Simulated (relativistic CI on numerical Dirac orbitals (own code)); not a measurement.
# Ac⁸⁷⁺: computed level list

Method of calculation: Dirac-Coulomb-Breit CI, separate exchange-only KLI orbitals for each configuration, model QED, unscaled Slater integrals (own radial code, finite nucleus).

CI space: 1s², 1s2s, 1s2p, 1s3s, 1s3p, 1s3d, 1s4s, 1s4p, 1s4d, 1s4f, 1s5s, 1s5p, 1s5d, 1s5f, 1s5g, 1s6s, 1s6p, 1s6d, 2s². Levels of other configurations are missing.

```csv
No.,Configuration,Term,J,E (eV),%,Lifetime (s)
1,1s²,¹S,0,0,100,
2,1s2s,³S,1,88981,100,1.22e-14
3,1s2p,³P°,1,89124,67,3.79e-17
4,1s2s,¹S,0,89216,100,
5,1s2p,³P°,0,89219,100,
6,1s2p,³P°,2,92848,100,4.62e-15
7,1s2p,¹P°,1,92910,67,2.22e-17
8,1s3s,³S,1,106648,100,1.14e-15
9,1s3p,³P°,1,106685,67,1.27e-16
10,1s3p,³P°,0,106709,100,5.32e-16
11,1s3s,¹S,0,106710,100,1.21e-15
12,1s3p,³P°,2,107795,100,9.00e-16
13,1s3d,³D,2,107804,60,2.13e-16
14,1s3d,³D,1,107812,100,2.22e-16
15,1s3p,¹P°,1,107814,67,7.14e-17
16,1s3d,³D,3,108094,100,2.59e-16
17,1s3d,¹D,2,108099,60,2.46e-16
18,1s4s,³S,1,112648,100,1.77e-15
19,1s4p,³P°,1,112662,67,2.98e-16
20,1s4p,³P°,0,112672,100,9.31e-16
21,1s4s,¹S,0,112673,100,1.84e-15
22,1s4p,³P°,2,113125,100,1.46e-15
23,1s4d,³D,2,113129,60,4.79e-16
24,1s4d,³D,1,113132,100,5.05e-16
25,1s4p,¹P°,1,113134,67,1.66e-16
26,1s4d,³D,3,113253,100,5.98e-16
27,1s4f,³F°,3,113253,57,1.11e-15
28,1s4f,³F°,2,113254,100,1.12e-15
29,1s4d,¹D,2,113255,60,5.57e-16
30,1s4f,³F°,4,113312,100,1.17e-15
```

Energies count from the lowest computed level; ° marks odd parity; lifetimes are radiative, by E1, M1, E2, M2 decay to levels of this space only; some are left blank where a channel outside the calculation adds to the decay or the decay crosses a small, uncertain gap.

The mean weight of the leading LS term, summed over parents, in these 30 levels is 87 %, and that of the leading jj configuration (from the same eigenvectors) 100 %, so jj coupling describes them better and the LS labels are nominal.

At this charge energies of transitions that change n are usually good to better than 1 %, and those within a shell (Δn = 0) to a few per cent.

LS names give the leading component of a level, which can be under half, so a name can repeat, a term be missing and a line seem to break the LS rules.

Cost: a run of the calculation behind this took 2.5 s (wall time) on one thread (processor not recorded).
